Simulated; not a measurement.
Calculated with an electronic-structure code (gas phase, PBE0-D4/def2-TZVP geometries, no zero-point term in ΔE). CCSD(T)/CBS is the MP2 limit (def2-TZVPP, def2-QZVPP) plus CCSD(T) − MP2 in def2-TZVPP, frozen cores. DFT in def2-TZVPP. B3LYP here is the variant with VWN-RPA as its local correlation; programs differ in this. For Ge outer-core shells are correlated without core-valence functions, which leaves a few kJ/mol of doubt a bond. Scalar relativity is left out up to krypton. Each species was taken in one conformer, which may not be the lowest.

`[F][GeH2][O][SiH3]` + `CN[SiH2]O` → `CN([SiH3])[SiH2]O` + `[OH][GeH2][F]`  (ligand exchange at the Si–O bond)

```csv
level,ΔE (eV)
ωB97X-V,0.50
PBE,0.45
B3LYP,0.57
CCSD/def2-TZVPP,0.52
```

What does CCSD(T)/CBS give? (An estimate is asked.)

The calculation gave: +0.48 eV. The listed levels differ from it by 0.02, -0.03, 0.09, 0.04 eV.

Largest T1 diagnostic among the species: 0.012.

The D4 term adds −0.07 eV with B3LYP and −0.04 eV with PBE0; it sums over pairs of atoms, weighted by their polarisabilities, and B3LYP, whose exchange is more repulsive, gets the larger term. From PBE to PBE0 (25 % exact exchange), in def2-TZVPP and without D4, ΔE moves by +0.03 eV.

CCSD(T)/CBS has its own doubt, a few kJ/mol and more with outer-core shells, so smaller differences from it don't rank the levels.

Wall times of runs on species here (6 to 14 atoms): PBE0-D4/def2-TZVPP single point (4 runs), 1.5 to 10 s each on 2 to 4 threads, plus one NVIDIA H100 GPU for one of the runs; PBE0-D4/def2-TZVP vibrational analysis (3 runs), 44 s to 2.4 min each on 2 to 4 threads. They ran on AMD EPYC 7R13 or Arm Neoverse V2 (where recorded). Some hosts and some GPUs were shared with other jobs. The program was a development build.
